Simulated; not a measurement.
Reactions of F3H3OSi2, SMILES `F[SiH2]O[SiH](F)F`.

Isolated molecules relaxed with PBE0-D4/def2-TZVP; ΔE leaves out vibrations. CCSD(T)/CBS adds triple-zeta CCSD(T) − MP2 to the extrapolated MP2 energy (def2 sets, frozen cores). This one scheme is used for every species, atoms too. No spin–orbit coupling; open shells (•) take unrestricted orbitals. Spin–orbit coupling would lower the free atoms: a little for F. Each species was taken in one conformer, which may not be the lowest.

Problem. Order these by ΔE at CCSD(T)/CBS, lowest first. (An estimate is asked.)
A. `F[SiH2]O[SiH](F)F` + `NC(O)O` → `NC(O)(O)[SiH2]F` + `O[SiH](F)F`
B. `F[SiH2]O[SiH](F)F` + H₂ → `F[SiH2]O[SiH2]F` + H–F
C. `F[SiH2]O[SiH](F)F` → F• + `F[SiH](F)O[SiH2]`•
D. `F[SiH2]O[SiH](F)F` + `O[SiH](O)O` → `O[SiH](O)O[SiH](F)F` + `O[SiH2]F`
E. `F[SiH2]O[SiH](F)F` + H₂ → `F[SiH2]F` + `O[SiH2]F`
F. `F[SiH2]O[SiH](F)F` + `OCF` → `FCO[SiH2]F` + `O[SiH](F)F`
G. `F[SiH2]O[SiH](F)F` + H₂O → `O[SiH](F)O[SiH2]F` + H–F
H. `F[SiH2]O[SiH](F)F` + `N[SiH](Cl)Cl` → `F[SiH](F)N[SiH](Cl)Cl` + `O[SiH2]F`

Solution. D (-3.1 kJ/mol), F (+23.8 kJ/mol), G (+40.8 kJ/mol), H (+57.6 kJ/mol), E (+120.6 kJ/mol), B (+141.8 kJ/mol), A (+158.2 kJ/mol), C (+682.3 kJ/mol).

Largest T1 diagnostic: 0.013, for `F[SiH](F)O[SiH2]`•.

Wall times of runs on species here: PBE0-D4/def2-TZVP vibrational analysis (16 runs), 0.15 s to 2.6 min each. They ran on 2 to 4 threads of various AMD EPYC and Arm Neoverse processors (where recorded), plus one NVIDIA H100 GPU for one of the runs. Some shared hosts and GPUs; development build.
